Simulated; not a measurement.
Kinetic energies: the exact non-interacting value of the Kohn-Sham orbitals and orbital-free approximations, as 100 (|E| - |E exact|)/|E exact|, negative where the magnitude is too small. Species: Zn [Ar] 3d10 4s2; B+ [He] 2s2; Am+ [Rn] 5f7 7s1; Gd3+ [Xe] 4f7; Ca [Ar] 4s2. Method: non-relativistic Kohn-Sham, exchange-only B88, spin-polarised, spherical densities, point nucleus; computed with a radial shooting solver on a logarithmic mesh with Libxc functionals. Every spin shell is full or empty, so the densities are truly spherical. Functionals are evaluated on that one density, not self-consistently.

| functional | Zn | B+ | Am+ | Gd3+ | Ca |
|---|---|---|---|---|---|
| exact (hartree) | 1778.12 | 24.2296 | 27696.0 | 10819.7 | 676.753 |
| Thomas-Fermi | -6.36 | -10.36 | -4.35 | -4.99 | -6.95 |
| TF + vW | +42.98 | +81.46 | +29.06 | +33.31 | +49.70 |
| TF + vW/9 | -0.88 | -0.16 | -0.64 | -0.74 | -0.66 |
| APBEK | -0.02 | -0.14 | +0.06 | +0.03 | +0.20 |
| Perdew 92 | -0.86 | -0.14 | -0.63 | -0.73 | -0.64 |
| Thakkar | -0.56 | +0.06 | -0.81 | -0.73 | -0.21 |
| Pearson | -1.29 | -4.38 | -0.77 | -0.92 | -1.41 |
| LKT | +23.32 | +52.83 | +14.93 | +17.38 | +27.90 |
| PG1 | +18.46 | +45.48 | +11.62 | +13.58 | +22.40 |
| DePristo-Kress | -0.20 | -1.60 | -0.19 | -0.20 | +0.01 |
| Ernzerhof | -0.49 | +1.87 | -0.45 | -0.50 | -0.14 |

Run times: 5 timed runs behind this took 0.07 to 0.3 s of wall time each (median 0.17 s), on one thread (processor not recorded).
